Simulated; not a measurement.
# Worked example: a bond strength in CH2NOSn (SMILES O=C=[N][SnH2])

The species is CH2NOSn (6 atoms), meant as a doublet with charge 0. SMILES: `O=C=[N][SnH2]`. The shape was relaxed beforehand at PBE0/def2-SVP.

```xyz
6

O     1.6970   -2.1138    1.2060
C     1.0782   -1.2369    0.7351
N     0.4807   -0.3060    0.2632
Sn   -1.1165    0.5600   -0.6665
H    -0.4221    1.3049   -2.0634
H    -1.6752    1.7278    0.4794
```

Wanted: the dissociation energy of the H5–Sn4 bond into doublet H and singlet CHNOSn (shapes relaxed at PBE0/def2-SVP, no zero-point term). 1 Eh = 2625.50 kJ/mol = 27.2114 eV. Totals in Eh; open shells run unrestricted unless said.

```
                                                    level  program      CH2NOSn  doublet H  singlet CHNOSn
                         UB3LYP/def2-SVP (core potential)  unnamed  -383.499493  -0.501259     -382.936661
                     UCAM-B3LYP/def2-SVP (core potential)  unnamed  -383.337592  -0.497895     -382.774062
UB2PLYP/def2-SVP (core potential), 7 core orbitals frozen  unnamed  -382.996481  -0.497926     -382.436140
```

Q: Work out the dissociation energy at each level.

A: 
1. UB3LYP/def2-SVP (core potential): (-0.501259) + (-382.936661) − (-383.499493) = 0.061573 Eh = 161.7 kJ/mol = 1.68 eV.
2. UCAM-B3LYP/def2-SVP (core potential): (-0.497895) + (-382.774062) − (-383.337592) = 0.065635 Eh = 172.3 kJ/mol = 1.79 eV.
3. UB2PLYP/def2-SVP (core potential): (-0.497926) + (-382.436140) − (-382.996481) = 0.062415 Eh = 163.9 kJ/mol = 1.70 eV.

The levels span 162 to 172 kJ/mol; no measured value is set beside them. A fragment with an even electron count was run as a singlet and may have a lower triplet. A bond enthalpy at 298 K also holds the loss of zero-point energy and thermal terms.

Cost: 9 timed runs behind this took 0.08 to 5.1 s of wall time each (median 2.4 s), on one thread of Arm Neoverse V1. Launch command of the longest: `dft run job.yaml --threads 1 --pin off --max-ram 3480MiB --events-out events.jsonl --progress --plain --runs-dir runs`. The hosts were shared, and the program was a development build.
